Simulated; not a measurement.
Reaction (cleavage of the Si–Si bond): `C=C[SiH2][SiH2]C` + `N[SiH](Cl)Cl` → `C=C[SiH2]N[SiH](Cl)Cl` + `C[SiH3]`

Isolated molecules relaxed with PBE0-D4/def2-TZVP; ΔE leaves out vibrations. CBS: MP2 limit from def2 TZ/QZ plus the TZ coupled-cluster correction, frozen cores. This one scheme is used for every species. Functionals use def2-TZVPP. B3LYP here is the variant with VWN-RPA as its local correlation; programs differ in this. One conformer a species, not always the lowest.

CCSD(T)/CBS gives -65.1 kJ/mol.

Problem. Another level gave -54.3 kJ/mol. Which?
A. CCSD(T)/def2-TZVPP
B. MP2/def2-TZVPP
C. B3LYP/def2-TZVPP
D. PBE0/def2-TZVPP

Solution. C. B3LYP -54.3, MP2/def2-TZVPP -73.1, CCSD(T)/def2-TZVPP -65.9, PBE0 -45.1 kJ/mol.

Largest T1 diagnostic among the species: 0.012.

From PBE to PBE0 (25 % exact exchange), in def2-TZVPP and without D4, ΔE moves by −7.1 kJ/mol. The D4 term adds −10.9 kJ/mol with B3LYP and −6.3 kJ/mol with PBE0; it sums over pairs of atoms, weighted by their polarisabilities, and B3LYP, whose exchange is more repulsive, gets the larger term.

CCSD(T)/CBS has its own doubt, a few kJ/mol and more with outer-core shells, so smaller differences from it don't rank the levels.

Wall-clock times of runs on species here: PBE0-D4/def2-TZVP vibrational analysis (2 runs), 18 to 90 s each. They ran on 2 to 4 threads of AMD EPYC 7R13 or Arm Neoverse V2. Shared hosts; development build.
